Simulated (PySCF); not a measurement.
A PySCF script (with the pyscf-properties extension) for the NMR shieldings of SMILES C=C[C@@H]1C[C@H](C)CP1C, C₈H₁₅P, on a GFN2-xTB geometry:

```python
import basis_set_exchange as bse
import numpy as np
from pyscf import gto, dft
from pyscf.prop import nmr

atoms = """
C     3.165759   -0.465965   -1.651267
C     1.848952   -0.571652   -1.652000
C     0.964105   -0.107530   -0.548713
C    -0.012730   -1.186285   -0.074708
C    -1.165636   -0.485339    0.639773
C    -2.301039   -1.436145    0.998209
C    -1.623579    0.617857   -0.314315
P    -0.110823    1.351873   -1.125667
C     0.363928    2.561179    0.197849
H     3.767435   -0.801875   -2.478470
H     3.698611   -0.033975   -0.819268
H     1.338062   -1.005967   -2.502372
H     1.577577    0.242112    0.289038
H    -0.405205   -1.730985   -0.937217
H     0.492218   -1.901154    0.577755
H    -0.782923   -0.033057    1.561499
H    -1.951618   -2.207983    1.680750
H    -2.689165   -1.918460    0.103110
H    -3.114671   -0.895633    1.477460
H    -2.248352    0.187853   -1.102309
H    -2.203348    1.397187    0.182424
H     0.267460    2.133140    1.194160
H     1.392896    2.875141    0.031601
H    -0.279646    3.435429    0.113697
"""
names = dict.fromkeys(["C", "P", "H"], "pcSseg-1")
basis = {el: gto.basis.parse(bse.get_basis(n, elements=[el], fmt="nwchem")) for el, n in names.items()}
mol = gto.M(atom=atoms, basis=basis, charge=0, verbose=0)
mf = dft.RKS(mol, xc="PBE0")
mf.grids.level = 2
mf.grids.alignment = dft.numint.BLKSIZE   # the property module wants whole blocks of grid points
mf.conv_tol = 1e-9
mf.kernel()

calc = nmr.RKS(mf)   # GIAO
C = mf.mo_coeff
Co = C[:, mf.mo_occ > 0]
resp = mf.gen_response(singlet=True, hermi=2)
def vind(x):   # induced exchange potential for any number of trial vectors
    d = np.einsum("pi,xij,qj->xpq", C, 2 * x.reshape(-1, C.shape[1], Co.shape[1]), Co, optimize=True)
    return np.einsum("xpq,pi,qj->xij", resp(d - d.transpose(0, 2, 1)), C, Co, optimize=True).ravel()
mo1, _ = nmr.rhf.solve_mo1(calc, with_cphf=vind)
sigma = calc.kernel(mo1)
for i, s in enumerate(sigma):   # ppm
    print("%2d %-2s %9.2f" % (i, mol.atom_pure_symbol(i), np.trace(s) / 3))
```

Question: What does it print?

Answer: 
```
 0 C      69.89
 1 C      34.12
 2 C     127.79
 3 C     137.11
 4 C     147.06
 5 C     163.97
 6 C     146.17
 7 P     343.90
 8 C     170.54
 9 H      26.66
10 H      26.50
11 H      25.61
12 H      29.44
13 H      30.63
14 H      29.60
15 H      29.53
16 H      30.23
17 H      30.98
18 H      30.40
19 H      30.36
20 H      30.27
21 H      30.48
22 H      30.67
23 H      30.74
```

These numbers come from an equivalent density-fitted implementation of the same equations, which agrees with the script to about 0.01 ppm for H and up to a few tenths of a ppm for heavy atoms, so last digits may differ.

Size and cost of the density-fitted run: 235 basis functions, 2.6 min wall time on 1 thread of an AMD EPYC, shared host; peak memory 1.1 GiB.
